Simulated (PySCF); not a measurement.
carbon atom (C), triplet.

Here is a job for PySCF.
```python
from pyscf import gto, scf, cc

mol = gto.M(
    atom='''
C     0.000000    0.000000    0.000000
''',
    basis='aug-cc-pvdz',
    charge=0,
    spin=2,
    verbose=4,
)

mf = scf.UHF(mol)
mf.kernel()

mycc = cc.CCSD(mf)
mycc.kernel()
et = mycc.ccsd_t()
print('E(CCSD(T)) = %.10f' % (mycc.e_tot + et))
```

Q: What does this run give for the number of basis functions, SCF-reference HOMO energy, coupled-cluster correlation energy (without the perturbative part), MP2 correlation energy?

A: 
number of basis functions: 23
SCF-reference HOMO energy: -11.92 eV
coupled-cluster correlation energy (without the perturbative part): -0.0771 Eh
MP2 correlation energy: -0.0551 Eh

These values belong to the state on which the SCF converged, which isn't shown to be the lowest.
